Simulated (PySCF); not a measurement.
Constitutional and geometric isomers with formula C2H2N2. Isolated molecules, 0 K electronic values unless said otherwise. Strings in code marks are SMILES.

Quantity: electronic energy of isomers of C2H2N2 relative to `C=NC#N`, in kcal/mol.

Case: `[H]/N=c1\cn1`. Geometry of `c1(=N\[H])/nc1` (neutral, multiplicity 1, Å):

```xyz
6

N      1.4070     0.6903     0.0661
C      0.2276     0.2999    -0.0704
C     -0.9550    -0.4413    -0.0566
N     -1.0315     0.7324    -0.5822
H      1.9860    -0.0137     0.5192
H     -1.6341    -1.2675     0.1240
```

### Question
Predict the electronic energy of isomers of C2H2N2 relative to `C=NC#N` from PBE-D3(BJ)/def2-TZVP // B3LYP-D3(BJ)/def2-TZVP (PySCF).

### Answer
29.8 kcal/mol.
